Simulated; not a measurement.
Problem. Valence configurations of Db II (all share [Rn]). Method: scalar-relativistic Kohn-Sham, LDA (Slater exchange, Perdew-Wang correlation), spin-polarised, spherical densities, finite nucleus; open shells are filled with parallel spins first (spin-orbit coupling, left out, can overturn this in heavy ions); Fermi nuclear charge, rms radius 5.96 fm (estimated from 0.836 A^(1/3) + 0.57 fm); computed with a radial shooting solver on a logarithmic mesh with Libxc functionals. Order these by energy: 5f12.5 6d3 7s2 7p0.5; 5f14 6d1 7s2 7p1; 5f14 6d2 7p2; 5f13.5 6d2.5 7s1.5 7p0.5; 5f13 6d3 7s2; 5f14 6d2 7s1.5 7p0.5; 5f14 6d2 7s2; 5f13 6d2 7s2 7p1; 5f14 6d3 7s1; 5f13.5 6d2.5 7s2.

Solution. From the lowest, in eV above it: 5f14 6d2 7s2 0.000; 5f14 6d3 7s1 1.366; 5f14 6d2 7s1.5 7p0.5 2.971; 5f14 6d1 7s2 7p1 4.917; 5f13.5 6d2.5 7s2 10.945; 5f14 6d2 7p2 13.214; 5f13.5 6d2.5 7s1.5 7p0.5 13.927; 5f13 6d3 7s2 22.799; 5f13 6d2 7s2 7p1 28.975; 5f12.5 6d3 7s2 7p0.5 38.811. NIST lists [Rn] 5f14 6d2 7s2 as the ground configuration; this level of theory agrees among the configurations tried. The energies are those of spherical high-spin densities, not of single terms.

Cost: 10 timed runs behind this needed 0.34 to 0.63 s of wall time each (median 0.5 s), on one thread (processor not recorded).
